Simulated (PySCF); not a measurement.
**Telling isomers of C8H17P apart by NMR**

Non-relativistic, one computed conformer, no solvent model, one averaged value for each set of equivalent atoms. Coordinates at the GFN2-xTB level; PBE0/pcSseg-1 with gauge-including orbitals; PySCF 2.14.0 with density-fitted response routines.

References, each an isolated molecule treated in the same way: TMS for ¹H and ¹³C. Splittings of carbon signals by F and P are missing where no couplings were computed. Where no couplings were computed, multiplicities follow the n + 1 count of equivalent neighbours, and m marks all less simple cases (inequivalent or close neighbours, rings, F or P nearby). Shifts are as computed. Against solution values, carbons near 30 ppm lie about +3 ppm off and those near 130 ppm about +5 ppm. Of 1211 compounds with measured shifts, 218 miss one by over three times the rms of a fit or turn the order of signals round; such compounds aren't used in these exercises.

(1) Tabulate the signals of `CC(C)=PCC(C)(C)C`, `CP1CC(C(C)(C)C)C1` and their relative energies.

(2) What is the quickest way to tell CC(C)=PCC(C)(C)C from CP1CC(C(C)(C)C)C1?

## Answers

(1) 
```tsv
SMILES	carbon types	δC	δH	E rel. (kcal/mol)
CC(C)=PCC(C)(C)C	2×C 1×CH2 5×CH3	213.3, 50.2, 35.1, 32.4, 31.9, 28.4	2.54 (m, 3H), 2.39 (m, 3H), 1.78 (m, 2H), 1.17 (s, 9H)	6.3
CP1CC(C(C)(C)C)C1	1×C 1×CH 2×CH2 4×CH3	48.4, 35.5, 26.7, 22.7, 16.4	2.98 (m, 1H), 1.97 (m, 2H), 1.51 (m, 3H), 1.32 (m, 2H), 0.84 (s, 9H)	0.0
```

Energies are electronic energies at PBE0/pcSseg-1 on these geometries, without zero-point or thermal terms, each for the one conformer computed, which needn't be the lowest.

(2) Count the carbon signals: 6 against 5. The first has a carbon double-bonded to a heavier main-group atom (C) at 213.3 ppm, the second an sp3 CH in a ring at 48.4 ppm. In the proton spectra the most deshielded non-exchanging signals are 2.54 (m, 3H) and 2.98 (m, 1H).

Of two timed runs behind this (PBE0/pcSseg-1 NMR shielding; inputs of 26 atoms), the shorter took 70 s of wall time and the longer 2.7 min, on one thread of Intel Xeon Platinum 8488C (where recorded). Some hosts were shared with other jobs.
